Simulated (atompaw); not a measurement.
**Pu: PAW (atompaw) pseudisation with LDA (PW92), scalar-relativistic reference atom.**

plutonium (Pu), PAW, made with atompaw 4.2.0.5 (LDA (PW92), scalar-relativistic). Core [Xe] 4f14, reference 5d10 5f6 6s2 6p6 6d0 7s2 7p0. Waves: 6s (bound): rc 1.55 bohr; 7s (bound): rc 3.00 bohr; 6p (bound): rc 1.90 bohr; 7p (bound, empty): rc 3.00 bohr; 5d (bound): rc 1.40 bohr; 6d (bound, empty): rc 3.00 bohr; 5f (bound): rc 1.35 bohr; 5f channel at 0.55 Ry: rc 1.35 bohr. Local part: bessel scheme, radius 2.55 bohr. Core correction: smooth core density matched at 2.15 bohr. Augmentation charge: sinc compensation charge, radius 2.75 bohr; PAW radius 3.00 bohr; waves and projectors: custom rrkj gramschmidtortho.

Task: Is a potential produced?

Result: No. atompaw 4.2.0.5 stopped with "atompaw: The overlap operator has at least one negative eigenvalue!": the overlap operator built from these waves and projectors is not positive definite.

The atompaw run behind this lasted 9.7 s of wall time on one thread (processor not recorded).
